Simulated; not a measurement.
Kr V, configuration [Ar] 3d10 4s2 4p(up 1, down 1) (spins set by hand, not the high-spin state).

Calculated with a radial shooting solver on a logarithmic mesh with Libxc functionals: non-relativistic Kohn-Sham, PBE, spin-polarised, spherical densities, point nucleus.

Energy parts (eV):
| part | energy |
|---|---|
| total | -74798.080 |
| kinetic | 74758.609 |
| electron-nucleus | -177021.483 |
| Hartree | 30006.962 |
| exchange-correlation | -2542.168 |

Orbitals (lengths in bohr, moments of r in powers of bohr):
| orbital | occ. | eigenvalue (eV) | <r^2> |
|---|---|---|---|
| 1s | 2 | -13957.50 | 0.002413 |
| 2s | 2 | -1863.333 | 0.04150 |
| 2p | 6 | -1691.172 | 0.03199 |
| 3s | 2 | -310.7371 | 0.3359 |
| 3p | 6 | -249.4882 | 0.3462 |
| 3d | 10 | -139.6279 | 0.3711 |
| 4s | 2 | -71.5929 | 2.381 |
| 4p | 2 | -56.2771 | 2.929 |

The highest occupied level is 4p at -56.277 eV. The electron density at the nucleus is 3.227e+04 e/bohr^3.

The run behind this took 0.19 s on one thread (processor not recorded).
